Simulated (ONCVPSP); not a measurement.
## Pseudopotential generation for Pu (Z = 94): ONCV, PBEsol, fully relativistic.

ONCVPSP 4.0.1 input, shortened (lines: element, Z, core and valence counts, functional; n l f; lmax; l rc ep ncon nbas qcut; lloc lpopt rc5 dvloc0; l nproj debl; icmod fcfact rcfact), PBEsol, fully relativistic:

```
  Pu 94.00   13    4  -116133      upf
    1    0    2.00
    2    0    2.00
    2    1    6.00
    3    0    2.00
    3    1    6.00
    3    2   10.00
    4    0    2.00
    4    1    6.00
    4    2   10.00
    4    3   14.00
    5    0    2.00
    5    1    6.00
    5    2   10.00
    5    3    6.00
    6    0    2.00
    6    1    6.00
    7    0    2.00
    3
    0    2.25    0.00    3    6    6.40
    1    2.50    0.00    4    7    5.10
    2    2.15    0.16    5    8    3.80
    3    1.55    0.00    3    7    9.60
    4    5    1.40    0.00
    0    2    2.50
    1    1    0.70
    2    2    2.20
    3    2    3.60
    3    4.75    1.65
```

Open shells are filled in proportion to 2j + 1.

In the d channel the program set the typed energies aside and used 0.050, 2.250 Ha (j = l + 1/2; the other j can differ).

Calculated quality:

| Item | Value |
| --- | --- |
| Cutoffs needed | 39 Ha and 44 Ha (the cutoffs (Ha) at which the residual kinetic energy of the hardest occupied pseudo-wave falls to 1 and 0.1 mHa per electron) |
| Ghost test | ghosts flagged at negative energy: s at -55.6 eV, p3/2 at -12.9 eV; GHOST(+) flagged for d5/2 at 123.5 eV; a true bound ghost makes a file unfit for plane-wave use |
| Configuration tests | 2 of 4 tests not solved or not reliable |
| rms error of d²Exc/dni dnj | 7.11 mHa without and 1.31 mHa with the model core |

Generation and tests took about 8.1 s on one core of a shared server CPU.
